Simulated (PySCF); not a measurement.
Input for PySCF:
```python
from pyscf import gto, scf, dft

mol = gto.Mole()
mol.atom = '''
    Ge   -0.52839014   -0.56047618    0.76890487
    Br    0.61609927    1.01933568   -0.55819087
    N    -0.51511815   -1.87340070   -0.47773837
    H    -0.12302060   -1.84783333   -1.40933362
    H    -0.92614219   -2.77987308   -0.31477316
'''
mol.basis = 'def2-sv(p)'
mol.verbose = 4
mol.max_memory = 1800
mol.build()

mf = dft.RKS(mol)
mf.xc = 'r2scan'
mf = mf.density_fit(auxbasis='def2-universal-jkfit')
mf.kernel()
```

Problem. Give the HOMO energy at the level DF-R2SCAN/def2-SV(P) (PySCF).

Solution. -6.45 eV

Problem. What is the computed total energy (DF-R2SCAN/def2-SV(P))?

Solution. -4706.5072 Eh

Problem. Predict the nuclear repulsion energy from DF-R2SCAN/def2-SV(P).

Solution. 389.9493 Eh

Problem. What is the computed Mulliken (on the basis functions themselves) charges in atom order (DF-R2SCAN/def2-SV(P))?

Solution. Ge1 0.43, Br2 -0.32, N3 -0.64, H4 0.27, H5 0.26

Problem. Estimate the HOMO-LUMO gap that DF-R2SCAN/def2-SV(P) returns for this input.

Solution. 4.03 eV

Problem. Give the dipole moment at the level DF-R2SCAN/def2-SV(P).

Solution. 3.13 D
